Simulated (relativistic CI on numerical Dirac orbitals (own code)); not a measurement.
What each ingredient does to the levels of Mc XCVII

Base calculation: Dirac-Coulomb-Breit CI, orbitals from a KLI potential per configuration, model QED, unscaled Slater integrals.

Configuration list (outside the closed core [Ne]): 3s2 3p6 3d, 3s2 3p5 3d2, 3s 3p6 3d2, 3s2 3p6 4s, 3s2 3p6 4p, 3s2 3p6 4d, 3s2 3p5 3d 4s, 3s2 3p6 4f, 3s2 3p5 3d 4p, 3p6 3d3, 3p5 3d4, 3p5 3d3 4s. Double excitations out of closed p, d and f shells are left out; levels of such configurations are missing from the list, as are those of other unlisted configurations, and high levels can miss mixing partners. These lack a partner that the ground configuration has and come out too high: 3s2 3p5 3d 4p.

Variants: (1) Breit term removed. Shifts of the energy above 3s2 3p6 3d 2D_3/2, in eV, for the lowest level and the first level of each name with at least 55 % of one term (blank where a level changes its place among those of its configuration and J or its character, or is not in the variant):

| Level | Base | Δ(1) |
| --- | --- | --- |
| 3s2 3p6 3d 2D_3/2 | 0.00 | 0.00 |
| 3s2 3p5 3d2 4D°_1/2 | 469.33 | +2.00 |
| 3s2 3p6 3d 2D_5/2 | 590.96 | +9.68 |
| 3s2 3p5 3d2 4G°_9/2 | 1041.36 | +16.83 |
| 3s2 3p5 3d2 2H°_11/2 | 1058.06 | +21.65 |
| 3s2 3p5 3d2 2G°_9/2 | 1090.91 | +17.67 |
| 3s2 3p5 3d2 2F°_5/2 | 1135.64 | +14.98 |
| 3s2 3p5 3d2 2P°_1/2 | 1145.40 | +11.36 |
| 3s2 3p5 3d2 4G°_11/2 | 1629.01 | +28.34 |
| 3s 3p6 3d2 4F_3/2 | 4294.36 | +13.26 |
| 3s2 3p5 3d2 2H°_9/2 | 4460.69 | +54.47 |
| 3s 3p6 3d2 4F_7/2 | 4878.42 | +25.93 |
| 3s 3p6 3d2 4F_5/2 | 4884.20 | +23.73 |
| 3s 3p6 3d2 4P_3/2 | 4897.62 | +20.95 |
| 3s 3p6 3d2 2G_9/2 | 4905.99 | +30.02 |
| 3s 3p6 3d2 2G_7/2 | 4923.64 | +26.65 |
| 3s 3p6 3d2 2P_3/2 | 4931.10 | +22.50 |
| 3s 3p6 3d2 2P_1/2 | 4941.97 | +19.78 |
| 3s2 3p6 4s 2S_1/2 | 5438.61 | +6.20 |
| 3s 3p6 3d2 4F_9/2 | 5468.56 | +37.04 |

At this charge energies of transitions that change n are usually good to better than 1 %, and those within a shell (Δn = 0) to a few per cent.

Ionisation energy from the two ground configurations alone: base 15809.4 eV; Breit term removed 15830.9 eV.

LS names give the leading component of a level, which can be under half, so a name can repeat, a term be missing and a line seem to break the LS rules.

Time and hardware: of two timed runs behind this, the shorter took 0.48 s of wall time and the longer 0.87 s, on one thread of Arm Neoverse N1. The hosts were shared, so the times are rough.
